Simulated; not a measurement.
Isolated molecules relaxed with PBE0-D4/def2-TZVP; ΔE leaves out vibrations. CCSD(T)/CBS is the MP2 limit (def2-TZVPP, def2-QZVPP) plus CCSD(T) − MP2 in def2-TZVPP, frozen cores. For Br, Se outer-core shells are correlated without core-valence functions, which leaves a few kJ/mol of doubt a bond. Scalar relativity is left out up to krypton. Each species was taken in one conformer, which may not be the lowest.

Reaction (redistribution): `C[SiH](N)[SeH]` + `N[SiH2][SiH](F)Br` → `N[SiH]([SeH])Br` + `C[SiH](F)[SiH2]N`

```tsv
species	MP2/def2-TZVPP energy (Eh)
`C[SiH](N)[SeH]`	-2786.09215
`N[SiH2][SiH](F)Br`	-3308.29891
`N[SiH]([SeH])Br`	-5319.01144
`C[SiH](F)[SiH2]N`	-775.37962
```

Work out ΔE.

ΔE = (-5319.01144) + (-775.37962) − (-2786.09215) − (-3308.29891) = 0.00000 Eh = 0.00 eV. CCSD(T)/CBS gives +0.01 eV.

Largest T1 diagnostic among the species: 0.011.

Wall-clock times of runs on species here: CCSD(T)/def2-TZVPP single point (4 runs), 2.7 to 4.4 min each. They ran on 4 threads of various AMD EPYC and Arm Neoverse processors. Shared hosts; development build.
